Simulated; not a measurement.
Series MgMeX: PBE-D4/def2-TZVP single points on relaxed structures, gas phase. Core potentials for I, no spin–orbit coupling. Binding counts from free atoms in the multiplicity of their measured ground term, without zero-point energy. A dash marks a value that wasn't run or was left out as unsound. The structures are stationary points that may keep the symmetry of their start. Remarks come from the PBE and PBE0 runs and from stability tests at other levels; not every state was tested. HOMO above LUMO (over both spins in singlets and doublets, within one spin in higher multiplets; at PBE or PBE0), or a gap under 0.15 eV within one spin, warns that the state may not be the lowest or that an electron is smeared out.

```
              species  atoms    state             geometry  HOMO (eV)  LUMO (eV)  gap (eV)  vertical IE (eV)  vertical triplet (eV)  binding per atom (eV)  point group (within 0.1 Å)                                                                                                                                       remarks
       MgMeF (CH3FMg)      6  singlet     PBE-D4/def2-TZVP      -6.38      -1.76      4.62              9.88                   4.49                   3.49                         C3v                                                                                                                                             –
       MgMeI (CH3IMg)      6  singlet     PBE-D4/def2-TZVP      -6.29      -1.88      4.41              9.00                      –                   3.09                           –  gap within one spin near zero at PBE or PBE0 (+1 doublet), gap within one spin near zero at PBE or PBE0 (triplet), HOMO above LUMO (triplet)
     MgMeCl (CH3ClMg)      6  singlet  r2SCAN-D4/def2-TZVP      -6.43      -1.75      4.68              9.65                   4.52                   3.27                           –                             gap within one spin near zero at PBE or PBE0 (+1 doublet), gap within one spin near zero at PBE or PBE0 (triplet)
        MgMeH (CH4Mg)      6  singlet     PBE-D4/def2-TZVP      -5.61      -1.00      4.62              8.78                   4.16                   2.94                         C3v                                                                                                                                             –
    MgMe(OH) (CH4MgO)      7  singlet    PBE0-D4/def2-TZVP      -6.08      -1.39      4.69              9.25                   4.45                   3.46                         C3v                             gap within one spin near zero at PBE or PBE0 (+1 doublet), gap within one spin near zero at PBE or PBE0 (triplet)
   MgMe(NH2) (CH5MgN)      8  singlet   B3LYP-D4/def2-TZVP      -4.77      -1.29      3.48              8.28                   3.77                   3.31                           –                             gap within one spin near zero at PBE or PBE0 (+1 doublet), gap within one spin near zero at PBE or PBE0 (triplet)
   MgMe(CCH) (C3H4Mg)      8  singlet     PBE-D4/def2-TZVP      -6.09      -1.22      4.87              9.01                   4.62                   3.96                         C3v                             gap within one spin near zero at PBE or PBE0 (+1 doublet), gap within one spin near zero at PBE or PBE0 (triplet)
 MgMe(vinyl) (C3H6Mg)     10  singlet      PBE-D4/def2-SVP      -5.45      -1.24      4.22              8.27                   3.92                   3.76                           –                                                                                                                                             –
  MgMe(SMe) (C2H6MgS)     10  singlet      PBE-D4/def2-SVP      -5.16      -1.59      3.56              8.20                   3.70                   3.49                           –                             gap within one spin near zero at PBE or PBE0 (+1 doublet), gap within one spin near zero at PBE or PBE0 (triplet)
MgMe(SeMe) (C2H6MgSe)     10  singlet     PBE0-D4/def2-SVP      -5.04      -1.59      3.46              8.03                   3.62                   3.43                           –                             gap within one spin near zero at PBE or PBE0 (+1 doublet), gap within one spin near zero at PBE or PBE0 (triplet)
      MgMeEt (C3H8Mg)     12  singlet      PBE-D4/def2-SVP      -4.99      -1.20      3.79              7.83                   3.51                   3.64                           –                                                                                                                                             –
```

The gap (eV) runs from 3.46 (MgMe(SeMe)) to 4.87 (MgMe(CCH)). The vertical IE (eV) runs from 7.83 (MgMeEt) to 9.88 (MgMeF). The vertical triplet (eV) runs from 3.51 (MgMeEt) to 4.62 (MgMe(CCH)).

Time and hardware: 54 of the runs behind this (inputs of 6 to 12 atoms) took 0.55 to 43 s of wall time each (median 2.3 s), on 2 to 4 threads of various AMD EPYC, Arm Neoverse and Intel Xeon processors. Of these: PBE0-D4/def2-TZVP single point (11 runs, 6 to 12 atoms), 0.8 to 7 s each on 2 to 4 threads; PBE-D4/def2-TZVP single point (32 runs, 6 to 12 atoms), 0.55 to 19 s each on 2 to 4 threads; B3LYP-D4/def2-TZVP relaxation (8 atoms), 4.5 s on 4 threads; PBE0-D4/def2-TZVP relaxation (7 atoms), 5.5 s on 4 threads; PBE-D4/def2-SVP relaxation (3 runs, 10 to 12 atoms), 3.5 to 43 s each on 4 threads; PBE0-D4/def2-SVP relaxation (10 atoms), 30 s on 4 threads. Launch command of the longest: `dft run in.yaml --threads 4 --pin off --events-out ev --progress --plain --max-ram 3916MiB`. This isn't a like-for-like benchmark. The hosts were shared, so the times are rough. The program was a development build.
